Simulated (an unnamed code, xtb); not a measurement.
**Two conformers of CH4FOSi+**

Structure X is `C[Si+](O)F`, a singlet and structure Y is `C[Si+](O)F`, a singlet. Both are isolated ions in the gas phase, relaxed with r2SCAN-D4/def2-SVP.

X (Å):

```yaml
atoms:
  - { symbol: C, position_ang: [-0.3587, 0.9225, 1.9451] }
  - { symbol: F, position_ang: [-0.8996, -1.3442, 3.6753] }
  - { symbol: O, position_ang: [-1.9705, -1.6205, 1.3200] }
  - { symbol: Si, position_ang: [-1.1040, -0.6929, 2.2595] }
  - { symbol: H, position_ang: [-0.5653, 1.2854, 0.9274] }
  - { symbol: H, position_ang: [-0.7460, 1.6423, 2.6888] }
  - { symbol: H, position_ang: [0.7322, 0.8464, 2.1044] }
  - { symbol: H, position_ang: [-2.2825, -1.5359, 0.4055] }
```

Y (Å):

```
atom    x (Å)    y (Å)   z (Å)
   C   0.2671   0.0616  2.1503
   F  -2.4223   1.0247  2.8342
   O  -2.2507  -0.8892  0.9331
  Si  -1.5244   0.0632  1.9647
   H   0.7205  -0.6730  1.4676
   H   0.5272  -0.1778  3.1966
   H   0.6583   1.0724  1.9376
   H  -3.1932  -1.0004  0.7223
```

Task: Estimate which is lower in electronic energy at CCSD(T)/def2-TZVP, and by roughly how much.

Result: The CCSD(T)/def2-TZVP calculation puts structure Y lower, by 2.1 kcal/mol.

How the difference moves with the method:

```tsv
level	geometry	E(Y) − E(X) (kcal/mol)	departure from the last row (kcal/mol)	job, with rough time for the two
r2SCAN-D4/def2-SVP	r2SCAN-D4/def2-SVP	−2.4	−0.3	optimisation, 3.2 min
HF/def2-TZVP	r2SCAN-D4/def2-SVP	−1.9	+0.2	part of the CCSD(T) run
MP2/def2-TZVP	r2SCAN-D4/def2-SVP	−2.2	−0.1	part of the CCSD(T) run
CCSD(T)/def2-TZVP	r2SCAN-D4/def2-SVP	−2.1		single point, 3.1 min
```

The levels shown agree on the order. The largest departure from CCSD(T)/def2-TZVP is that of r2SCAN-D4/def2-SVP, 0.3 kcal/mol. Levels run at GFN2-xTB geometries aren't shown.

With harmonic frequencies from r2SCAN-D4/def2-SVP (ideal gas, rigid rotor, one conformer each, 298.15 K, 1 atm): on the last row, ΔE + ΔZPE = −1.9 kcal/mol. A mode under 50 cm⁻¹ makes harmonic enthalpies and free energies unreliable, so none is given.

The correlated steps freeze 8 core orbitals. Programs: unnamed code; the last row on 1 thread of AMD EPYC (Zen 3) on a shared host.
